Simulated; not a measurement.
WN(NMe2)3 (C₆H₁₈N₄W), 29 atoms. Hardware: 2 threads of AMD EPYC 7R13 on a shared host and a share (18 GiB) of an NVIDIA H100 80GB HBM3.

In the def2 sets W takes a core potential; there is no spin–orbit coupling. Correlated methods freeze 10 core orbitals; core or outer-core shells of W are correlated, in sets that lack core-valence functions. Single mean-field runs in def2-TZVP are fitted with def2-universal-jkfit.

Task: How many basis functions does each of these runs have, and roughly what does it cost? PBE-D4/def2-TZVP, charge 0 triplet at the geometry of the charge 0 singlet, energy, from earlier orbitals; LDA (SPW92)/def2-TZVP, charge 0 singlet, energy, from earlier orbitals; PBE with 35 % exact exchange/def2-SVP, charge 0 singlet, energy, from earlier orbitals; PBE0-D4/def2-SVP, charge 0 singlet, energy, from earlier orbitals; PBE0-D4/def2-TZVP, charge 0 singlet, energy and forces, from earlier orbitals; PBE-D4/def2-TZVP, charge -1 doublet at the geometry of the charge 0 singlet, energy, from earlier orbitals; CCSD(T)/def2-SVP, charge 0 singlet, energy, from earlier orbitals; PBE0-D4/def2-TZVP, charge 0 triplet at the geometry of the charge 0 singlet, energy; PBE-D4/def2-SVP, charge 0 singlet, relaxation, 24 steps; PBE0-D4/def2-TZVP, charge 1 doublet at the geometry of the charge 0 singlet, energy; PBE-D4/def2-SVP, charge 0 singlet, energy with a search over starts; PBE0-D4/def2-TZVP, charge -1 doublet at the geometry of the charge 0 singlet, energy.

Result: Other jobs shared the machine, so times can vary by a factor of up to 3.

```csv
run,functions,fitting or Cholesky vectors,wall time,peak host memory (GiB)
"PBE0-D4/def2-SVP, charge 0 singlet, energy, from earlier orbitals",262,3027,2.1 s,0.94
"PBE-D4/def2-SVP, charge 0 singlet, energy with a search over starts",262,2987,2.3 s,0.92
"LDA (SPW92)/def2-TZVP, charge 0 singlet, energy, from earlier orbitals",458,1309,2.6 s,0.84
"PBE0-D4/def2-TZVP, charge 0 singlet, energy and forces, from earlier orbitals",458,1309,3 s,0.92
"PBE with 35 % exact exchange/def2-SVP, charge 0 singlet, energy, from earlier orbitals",262,3129,3.2 s,0.94
"PBE-D4/def2-TZVP, charge 0 triplet at the geometry of the charge 0 singlet, energy, from earlier orbitals",458,1309,6.5 s,1
"PBE-D4/def2-TZVP, charge -1 doublet at the geometry of the charge 0 singlet, energy, from earlier orbitals",458,1309,8 s,1
"PBE0-D4/def2-TZVP, charge 0 triplet at the geometry of the charge 0 singlet, energy",458,1309,9 s,1
"PBE0-D4/def2-TZVP, charge 1 doublet at the geometry of the charge 0 singlet, energy",458,1309,9.1 s,0.98
"CCSD(T)/def2-SVP, charge 0 singlet, energy, from earlier orbitals",262,2711,9.5 s,0.87
"PBE0-D4/def2-TZVP, charge -1 doublet at the geometry of the charge 0 singlet, energy",458,1309,11 s,1
"PBE-D4/def2-SVP, charge 0 singlet, relaxation, 24 steps",262,2987,52 s,0.92
```
